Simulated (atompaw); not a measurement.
**Cd PAW (atompaw): all-electron and pseudo phase curves**

atompaw 4.2.0.5 input, output lines left out:

```
Cd 48
GGA-PBESOL scalarrelativistic loggrid 1500 logderivrange -10 5 376
5 5 4 0 0 0
5 1 0
0 0 0
c
c
c
v
v
c
c
v
v
c
v
2
1.95 1.95 1.75 1.45
n
n
y
-0.55
n
custom polynom2 7 10 vanderbiltortho besselshape
bessel
1.10
1.40
1.70
1.95
1.95
1.95
```

The phase is arctan(r·u′/u) with u = r·R(r), unwrapped; energies in Ry, scanned from -10 to 5 Ry. A pole is an energy at which the radial function vanishes at the test radius. The pseudo phase is shifted by a multiple of π to meet the all-electron one at the reference energy, and phase errors are pseudo minus all-electron; the curves can meet again beyond the range given. Levels narrower than the energy grid can be missing from the lists of poles.

Question: For each channel, where are the poles, and over which energies does the pseudopotential scatter like the atom?

Answer:

| channel | radius (bohr) | reference energy (Ry) | poles, all-electron | poles, pseudo | unbroken range about the reference energy with phases within 0.05 rad | phase error 1 Ry above the reference energy (rad) |
| --- | --- | --- | --- | --- | --- | --- |
| s | 1.95 | -0.42 | -7.68 | -7.68 | the whole range | -0.004 |
| p | 1.95 | -0.08 | -4.71 | -4.71 | the whole range | +0.005 |
| d | 1.95 | -0.86 | -0.13 | -0.13 | below 3.6 | +0.000 |

Phases in the d channel:

```json
{"E (Ry)": "-10.00", "all-electron": "1.407", "pseudo": "1.408"}
{"E (Ry)": "-9.52", "all-electron": "1.403", "pseudo": "1.404"}
{"E (Ry)": "-9.04", "all-electron": "1.399", "pseudo": "1.400"}
{"E (Ry)": "-8.56", "all-electron": "1.394", "pseudo": "1.395"}
{"E (Ry)": "-8.08", "all-electron": "1.388", "pseudo": "1.389"}
{"E (Ry)": "-7.60", "all-electron": "1.382", "pseudo": "1.383"}
{"E (Ry)": "-7.12", "all-electron": "1.375", "pseudo": "1.376"}
{"E (Ry)": "-6.64", "all-electron": "1.368", "pseudo": "1.369"}
{"E (Ry)": "-6.16", "all-electron": "1.359", "pseudo": "1.360"}
{"E (Ry)": "-5.68", "all-electron": "1.349", "pseudo": "1.350"}
{"E (Ry)": "-5.20", "all-electron": "1.337", "pseudo": "1.338"}
{"E (Ry)": "-4.72", "all-electron": "1.323", "pseudo": "1.324"}
{"E (Ry)": "-4.24", "all-electron": "1.306", "pseudo": "1.307"}
{"E (Ry)": "-3.76", "all-electron": "1.284", "pseudo": "1.284"}
{"E (Ry)": "-3.28", "all-electron": "1.254", "pseudo": "1.254"}
{"E (Ry)": "-2.80", "all-electron": "1.209", "pseudo": "1.210"}
{"E (Ry)": "-2.32", "all-electron": "1.135", "pseudo": "1.135"}
{"E (Ry)": "-1.84", "all-electron": "0.975", "pseudo": "0.975"}
{"E (Ry)": "-1.36", "all-electron": "0.408", "pseudo": "0.408"}
{"E (Ry)": "-0.88", "all-electron": "-1.034", "pseudo": "-1.034"}
{"E (Ry)": "-0.40", "all-electron": "-1.477", "pseudo": "-1.477"}
{"E (Ry)": "0.08", "all-electron": "-1.623", "pseudo": "-1.623"}
{"E (Ry)": "0.56", "all-electron": "-1.703", "pseudo": "-1.703"}
{"E (Ry)": "1.04", "all-electron": "-1.763", "pseudo": "-1.762"}
{"E (Ry)": "1.52", "all-electron": "-1.818", "pseudo": "-1.817"}
{"E (Ry)": "2.00", "all-electron": "-1.878", "pseudo": "-1.874"}
{"E (Ry)": "2.48", "all-electron": "-1.950", "pseudo": "-1.943"}
{"E (Ry)": "2.96", "all-electron": "-2.049", "pseudo": "-2.033"}
{"E (Ry)": "3.44", "all-electron": "-2.198", "pseudo": "-2.162"}
{"E (Ry)": "3.92", "all-electron": "-2.449", "pseudo": "-2.365"}
{"E (Ry)": "4.40", "all-electron": "-2.888", "pseudo": "-2.703"}
{"E (Ry)": "4.88", "all-electron": "-3.477", "pseudo": "-3.202"}
```

The atompaw run behind this needed 6 s of wall time on one thread (processor not recorded).
